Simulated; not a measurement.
Reaction: H3BO (SMILES BO) + H+ → H4BO+ (SMILES B[OH2+])
Each species at its own B3LYP-D3(BJ)/def2-TZVP minimum.

Quantity: proton affinity (0 K, harmonic B3LYP-D3(BJ) zero-point energies), positive where energy is released, in kcal/mol. UHF or UKS for unpaired electrons; spin-orbit terms are left out. CBS(X,Y): correlation extrapolated as X^-3, Hartree-Fock from the larger set (Q,5: extrapolated as (X+1)exp(-9√X)). A bracket is a step between two methods taken in the basis named. Functionals run without relativity, which enters their misses. Double hybrids freeze cores in their MP2 part. 'core' is core correlation in cc-pwCVTZ, 'X2C' scalar relativity in cc-pVTZ-DK, both at CCSD(T).

CCSD(T)/CBS(cc-pVQZ,cc-pV5Z) + [CCSDT(Q) - CCSD(T)]/cc-pVTZ + [CCSDTQ - CCSDT(Q)]/cc-pVDZ + core + X2C gives 163.6 kcal/mol.

**Question.** How far off this value is PBE/def2-TZVPD, in which direction, and which of these levels come nearer: r2SCAN/def2-TZVPD, B3LYP/def2-TZVPD, PBE0/def2-TZVPD, B2PLYP/def2-TZVPD, CCSD(T)/CBS(cc-pVQZ,cc-pV5Z) + core + X2C?

**Answer.** PBE gives 160.8 kcal/mol, 2.8 kcal/mol below it. Differences of the others: r2SCAN/def2-TZVPD -0.9; B3LYP/def2-TZVPD -0.9; PBE0/def2-TZVPD -0.1; B2PLYP/def2-TZVPD -1.3; CCSD(T)/CBS(cc-pVQZ,cc-pV5Z) + core + X2C 0.1 kcal/mol. Nearer than PBE: r2SCAN/def2-TZVPD, B3LYP/def2-TZVPD, PBE0/def2-TZVPD, B2PLYP/def2-TZVPD, CCSD(T)/CBS(cc-pVQZ,cc-pV5Z) + core + X2C.
